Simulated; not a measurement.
A set of 12 reactions (substitution), with CCSD(T)/CBS values in kJ/mol:

```
                                                                                            reaction     ΔE
`CC(=O)CC(=O)CC(C)C` + `[OH][Ti]([OH])([OH])[OH]` → `CC(C)[O][Ti]([OH])([OH])[OH]` + `CC(=O)CC(C)=O`   16.8
                                          `C=CC(O)(F)F` + `[GeH3][SeH]` → `C=C[Se][GeH3]` + `OC(F)F`   18.4
                                   `C=C([SiH3])C=S` + `C[SiH](O)Cl` → `C[SiH](Cl)OC=S` + `C=C[SiH3]`   29.2
                                                               `OCCOCCO` + `CBN` → `CBNCO` + `COCCO`   12.8
                      `CN[Si](F)(F)NC` + `[OH][Mg][O][SiH3]` → `C[O][Mg][O][SiH3]` + `CN[Si](N)(F)F`   17.4
                                       `N[SiH2]CS[SiH3]` + `O[SiH3]` → `[SiH3]OCS[SiH3]` + `N[SiH3]`   92.3
                                    `CC(I)CF` + `[OH][In]([OH])[OH]` → `C[O][In]([OH])[OH]` + `FCCI`   69.4
                        `CCCCCS` + `[OH][Ti]([SH])([Cl])[Cl]` → `C[O][Ti]([SH])([Cl])[Cl]` + `CCCCS`   28.6
                                                   `C#CB[SiH2]C` + `CNCN` → `C#CN(C)CN` + `B[SiH2]C`  102.2
                                                               `C=C(F)CF` + `NCF` → `FCNCF` + `C=CF`   14.4
                    `C[O][GeH]([CH3])[SeH]` + `N[SiH](F)S` → `CS[SiH](N)F` + `[CH3][GeH]([OH])[SeH]`  -44.5
                                                             `N=C(O)CS` + CH₃OH → `COC(=N)O` + CH₃SH    0.0
```

Isolated molecules relaxed with PBE0-D4/def2-TZVP; ΔE leaves out vibrations. CBS: MP2 limit from def2 TZ/QZ plus the TZ coupled-cluster correction, frozen cores. This one scheme is used for every species. DFT in def2-TZVPP. B3LYP here is the variant with VWN-RPA as its local correlation; programs differ in this. Elements past krypton have def2 core potentials. For Ge, I, In, Mg, Se, Ti outer-core shells are correlated without core-valence functions, which leaves a few kJ/mol of doubt a bond. Scalar relativity is left out up to krypton. One conformer a species, not always the lowest.

(1) Give the mean, mean absolute and largest difference (level minus CCSD(T)/CBS, kJ/mol) for: PBE-D4, r2SCAN-D4, ωB97X-V, ωB97M-V, B2PLYP, PBE, r2SCAN, B3LYP, MP2/def2-TZVPP, CCSD(T)/def2-TZVPP, MP2/def2-QZVPP, SCS-MP2/def2-QZVPP, MP2/CBS(def2), CCSD/CBS(def2). (An estimate is asked.)

The largest T1 diagnostic in the set is 0.026, for `[OH][Ti]([SH])([Cl])[Cl]` (customary mark 0.02).

CCSD(T)/CBS is a level of theory with its own doubt, and the functionals carry their triple-zeta basis error, so these figures describe this set and don't rank the functionals.

Results:

(1) The calculation gave: 
```
             level  mean  mean absolute  largest
            PBE-D4  -4.4            4.5     -9.9
         r2SCAN-D4  -3.5            3.9    -13.3
           ωB97X-V  -3.7            5.3    -12.3
           ωB97M-V  -1.3            3.6     -9.5
            B2PLYP  -4.8            5.2    -10.0
               PBE  -5.6            5.6    -11.9
            r2SCAN  -3.8            4.3    -13.9
             B3LYP  -7.0            7.7    -14.3
    MP2/def2-TZVPP   0.2            3.4     -8.7
CCSD(T)/def2-TZVPP  -1.5            2.4      5.3
    MP2/def2-QZVPP   1.0            3.6     -8.1
SCS-MP2/def2-QZVPP  -1.4            1.7     -5.8
     MP2/CBS(def2)   1.7            4.4      8.1
    CCSD/CBS(def2)   0.0            1.2      2.3
```

Wall times of runs on species here (6 to 24 atoms): PBE-D4/def2-TZVPP single point (48 runs), 0.4 to 12 s each on 2 to 8 threads, plus one NVIDIA H100 GPU for 8 of the runs; r2SCAN-D4/def2-TZVPP single point (48 runs), 0.65 to 15 s each on 2 to 8 threads, plus one NVIDIA H100 GPU for 8 of the runs; B97M-V/def2-TZVPP single point (29 runs), 0.9 to 15 s each on 2 to 8 threads, plus one NVIDIA H100 GPU for 3 of the runs; MP2/def2-QZVPP single point (44 runs), 3.6 to 47 s each on 2 to 8 threads, plus one NVIDIA H100 GPU for 10 of the runs; CCSD(T)/def2-QZVPP single point (4 runs), 14 to 87 s each on 2 to 4 threads, plus one NVIDIA H100 GPU for one of the runs; PBE0-D4/def2-TZVP vibrational analysis (26 runs), 7.5 s to 4.7 min each on 2 to 8 threads. They ran on various AMD EPYC, Arm Neoverse and Intel Xeon processors (where recorded). Some hosts and some GPUs were shared, so the times are rough. The program was a development build.
